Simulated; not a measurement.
Trial structure: Ge2H3Si, drawn as [H][Ge@SP3]1=[SiH][GeH]1.

```xyz
6

Ge    -1.0128    -0.6474    -0.0754
Si    -0.0416     1.2071     0.0714
Ge     1.2825    -0.5956     0.6398
H     -2.2817    -1.6205    -0.0654
H     -0.2837     2.6215    -0.1248
H      2.3372    -0.9651    -0.4455
```
Charge 0, spin multiplicity 2.

Problem. Where does a relaxation with PBE0/def2-TZVP, unrestricted take it?

Solution. After 18 energy evaluations the energy has fallen by 5.66 kcal/mol and the intended bonds are there. The end point (Cs): minimum.

Final geometry:
```xyz
6

Ge    -1.1667    -0.8558     0.5747
Si    -0.1129     1.1296     0.2177
Ge     1.3348    -0.5978     0.5336
H     -2.2454    -1.3341    -0.4529
H     -0.2640     2.5078    -0.3426
H      2.4542    -0.8496    -0.5304
```

Another start of this set ends 16.7 kcal/mol lower at this level (bonds 1 Ge–Ge, 1 Ge–H, 2 Ge–Si, 2 H–Si; C1). At the end point <S²> = 0.79. Bonds are judged by distance (1.2 times the sum of covalent radii, 1.32 for bridging hydrogen, 1.5 where pieces are held stiffly; atoms across a flat four-ring of two O, N, S or halogen bridges, and doubly bridged s-block atoms, are not joined).
